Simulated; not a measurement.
## A barrier at the coupled-cluster level

Start structure (CH$_{5}$Ga, singlet), relaxed at PBE0-D4/def2-TZVP:

Ga1  (-2.021, -0.464, -1.286)
H2  (0.547, -0.440, -0.067)
H3  (-0.941, -1.694, -1.681)
C4  (0.587, 0.432, 0.591)
H5  (1.570, 0.462, 1.062)
H6  (0.436, 1.346, 0.018)
H7  (-0.179, 0.358, 1.363)
(Å)

The step: CH₄ + GaH → CH₃Ga ([CH3][Ga]) + H₂; bonds formed: Ga1–C4, H2–H3; bonds broken: Ga1–H3, H2–C4. Basis: def2-TZVPP and def2-QZVPP; cores frozen in the correlated methods. Filled d shells of the heavier atoms are correlated. The def2 sets are not built for correlating such inner shells, so the correlated values are less sure here. Extrapolation: Hartree–Fock as exp(−7.88 √X), correlation as X^−2.97. Energies below are by CCSD(T) at an estimated basis limit (MP2 extrapolated from triple and quadruple zeta, plus CCSD(T) − MP2 in triple zeta).

Problem. What are the electronic barrier and the energy of the step, from the start structure to the end structure? (Judge from chemistry; the value comes from the calculation.)

Solution. By the calculation: Barrier 140.3 kJ/mol; step energy 26.7 kJ/mol (uphill); reverse barrier, their difference, 113.6 kJ/mol. Barrier and step energy count from the start structure, the reverse barrier from the end structure.

The saddle point: One imaginary mode of 1303i cm⁻¹.
```
  pair  start (Å)  saddle (Å)  end (Å)
Ga1–C4       3.34        2.31     2.04
 H2–H3       2.53        1.02     0.75
Ga1–H3       1.68        1.88     3.15
 H2–C4       1.09        1.51     3.26
```

Zero-point energy (harmonic, PBE0-D4): ZPE is 130.5 kJ/mol at the start and 122.9 kJ/mol at the saddle, so the barrier goes from 140.3 to 132.7 kJ/mol.

The T1 diagnostic stays at or below 0.014.

Labels in which every atom is bracketed show which atoms are joined, not bond orders.

For scale, one of the runs: CCSD(T)/def2-TZVPP, 149 basis functions, launched by `dft run in.yaml --threads 2 --pin off --events-out ev --progress --plain --max-ram 4352MiB`. The run took 21 s on 2 CPU threads of an Arm Neoverse V1 (shared host), with 0.93 GiB of host memory at its peak.
